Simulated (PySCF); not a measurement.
## NMR data sheet: C₇H₆FNSi

| Quantity | Value |
| --- | --- |
| Formula | C7H6FNSi |
| SMILES | N#C[SiH2]/C=C1C=CC\1=C/F |
| Point group of the computed structure | C1 |
| Degrees of unsaturation | 6 |
| Carbon signals | 7 |
| Proton signals | 5 |

Structure with atom numbers: `[N:1]#[C:2][SiH2:3]/[CH:4]=[C:5]1[CH:6]=[CH:7][C:8]\1=[CH:9]/[F:10]`. Hydrogens are named by the atom that carries them.

Calculated, not measured (PySCF 2.14.0 with density-fitted response routines): NMR shieldings at PBE0/pcSseg-1/GIAO, structure optimised with GFN2-xTB. Isolated molecule, averaged over atoms made equivalent by symmetry, fast rotation or ring inversion, relativity neglected, a single conformation.

Referencing at the same level of theory: $^{1}$H (σ = 31.72 ppm), $^{13}$C (σ = 186.93 ppm), $^{29}$Si (σ = 349.16 ppm) vs TMS; $^{19}$F (σ = 170.95 ppm) against CFCl3; $^{15}$N (σ = 267.73 ppm) vs NH3.

| carbon | δC, type | δH (multiplicity) | HMBC from (2–3 bonds) | span of the C tensor (ppm) |
| --- | --- | --- | --- | --- |
| C2 | 125.8, C | – | H(C4), H(Si3) | 343 |
| C4 | 97.7, CH | 4.84 (m) | H(C6), H(Si3) | 166 |
| C5 | 165.8, C | – | H(C6), H(C7), H(C9), H(C4), H(Si3) | 219 |
| C6 | 151.1, CH | 7.91 (m) | H(C7), H(C4) | 211 |
| C7 | 156.4, CH | 7.79 (m) | H(C6), H(C9) | 234 |
| C8 | 133.3, C | – | H(C6), H(C7), H(C9), H(C4) | 163 |
| C9 | 143.9, CH | 6.91 (m) | H(C7) | 110 |

Other nuclei:
```tsv
atoms	nucleus	environment	δ (ppm)	σ (ppm)
H(Si3)	$^{1}$H	hydrogen on a silicon bonded to 2 C	4.83	26.89
F10	$^{19}$F	vinylic fluorine	-147.6	318.6
Si3	$^{29}$Si	silicon bonded to 2 C, 2 H	-79.7	428.8
N1	$^{15}$N	nitrile nitrogen	367.8	-100.1
```

Carbon types of the structure: 3 × C, 4 × CH, leaving 2 H on heteroatoms. δC 165.8, 133.3: fully substituted alkene carbon. δC 156.4, 151.1, 143.9, 97.7: alkene CH. δC 125.8: nitrile carbon; this is the usual window of a C≡N carbon, which has no attached hydrogen. δH 7.91, 7.79, 6.91, 4.84: hydrogen on an alkene CH; a vinylic proton, deshielded by the sp2 carbon and the C=C anisotropy. δH 4.83: hydrogen on a silicon bonded to 2 C.

Splittings by $^{19}$F in the carbon and heteronuclear signals aren't shown, as no couplings were computed. Shifts are as computed. Against solution values, carbons near 30 ppm lie about +3 ppm off and those near 130 ppm about +5 ppm. Of 1309 compounds with measured shifts, 239 miss one by over three times the rms of a fit or turn the order of signals round; such compounds aren't used in these exercises. Unscaled 19F shifts against computed CFCl3 carry errors that often reach 10 to 50 ppm. Experimental scales use liquid or dissolved standards, which lie at an offset from isolated NH3 (liquid NH3: subtract about 20 ppm). Unscaled 15N shifts of sp2 nitrogen come out 20 to 40 ppm too high even then. Multiplicities follow the n + 1 count of equivalent neighbours, as no J values were calculated; m marks all less simple cases, F and P coupling included.

Cost: the PBE0/pcSseg-1 NMR shielding run behind this (16 atoms in its input) took 71 s on one thread of Arm Neoverse N1, with a peak memory of 0.92 GiB. The host was shared, so the time is rough.
